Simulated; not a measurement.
**A correction line for wB97X-V/def2-TZVPP: vertical ionisation energy**

The vertical ionisation energy (cation less neutral) in eV of 8 molecular compounds of W: x at wB97X-V/def2-TZVPP, y at CCSD(T)/def2-TZVPP. Shapes, held fixed at every level: PBE0-D4/def2-TZVP. Flexible molecules stand in one conformer, not always the lowest. Programs: an electronic-structure code.

| molecule | x (eV) | y (eV) |
| --- | --- | --- |
| CH6O4SW (SMILES C[O][W]([OH])([OH])([OH])=[S]) | 9.45 | 9.44 |
| W(OH)4S | 9.73 | 9.75 |
| CH4ClFO2SW (SMILES C[O][W]([OH])([F])(=[S])[Cl]) | 10.02 | ? |
| W(OH)3Cl3 | 10.86 | 10.63 |
| CH3Cl3O2W (SMILES C[O][W](=[O])([Cl])([Cl])[Cl]) | 11.01 | 10.75 |
| W(OH)3Cl2F | 11.05 | 10.79 |
| W(OH)3ClF2 | 11.27 | 11.08 |
| W(OH)5F | 11.43 | 11.34 |

Question: Fit y = c + s·x to the known rows and predict y for CH4ClFO2SW.

Answer: 
1. Means of the 7 rows: x = 10.6857, y = 10.540.
2. Σ(Δx)² = 3.604, Σ(Δx·Δy) = 3.2001, so the slope is 3.2001/3.604 = 0.88793.
3. Intercept: 10.540 − (0.88793) × 10.6857 = 1.052. The largest residual of the fit is 0.14.
4. CH4ClFO2SW: 1.052 + 0.88793 × 10.02 = 9.95 eV.

CCSD(T)/def2-TZVPP gives 10.03 eV, so the prediction is off by -0.08 eV, within the largest residual. Uncorrected, wB97X-V/def2-TZVPP misses CH4ClFO2SW by -0.01 eV, and the other rows by 0.15 on average. The line makes this one worse. Left out in turn, the other rows are missed by 0.08 eV on average. Cations run unrestricted. For atoms past krypton def2 sets carry core potentials with scalar relativity. Outer-core shells of W are correlated, in sets that cover them unevenly.

Wall times with 10 to 13 atoms in the input: wB97X-V/def2-TZVPP single point (8 runs), 4.5 to 47 s each on 2 to 3 threads, plus one NVIDIA H100 GPU for 7 of the runs; CCSD(T)/def2-TZVPP single point (8 runs), 10 to 28 s each on one NVIDIA H100 GPU, with 2 to 3 threads. They ran on 2 to 3 threads of AMD EPYC 7R13 (where recorded), plus one NVIDIA H100 GPU for 15 of the runs. Each time covers all that its run computed. Some hosts and some GPUs were shared, and the program was a development build.
